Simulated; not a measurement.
The numbers below are computed, except where a source is named.
Species: the californium ion Cf+. Configuration: [Rn] 5f9 6d1 7s1 (not the ground configuration). Code: a radial shooting solver on a logarithmic mesh with Libxc functionals. Model: Dirac Kohn-Sham, PBE, spin-unpolarised, spherical densities, point nucleus; open shells fill j = l - 1/2 first.

Radial electron density D(r) = 4 pi r^2 rho(r):

```
   r/bohr * D(r) (the largest magnitude, 189, reaches the edge; | marks zero)
 0.001814 |                  *
 0.002498 |                         *
  0.00344 |                                 *
   0.0047 |                                        *
 0.006472 |                                            *
 0.008913 |                                             *
  0.01218 |                                         *
  0.01677 |                                       *
  0.02291 |                                           *
  0.03155 |                                                     *
  0.04344 |                                                      *
  0.05935 |                                              *
  0.08174 |                                                *
   0.1126 |                                                      *
   0.1538 |                                        *
   0.2118 |                                    *
   0.2893 |                                       *
   0.3984 |                     *
   0.5487 |             *
   0.7496 |           *
    1.032 |      *
     1.41 |   *
    1.942 | *
    2.674 |*
    3.654 *
    5.032 *
    6.929 *
    9.466 *
```

D(r) has 4 maxima, at r = 0.00772, 0.0382, 0.108, 0.263 bohr, and minima at 0.0165, 0.0675, 0.189 bohr, inside which lie 2.11, 10.82, 30.25 electrons.

Run time: the run behind this took 0.27 s on one thread (processor not recorded).
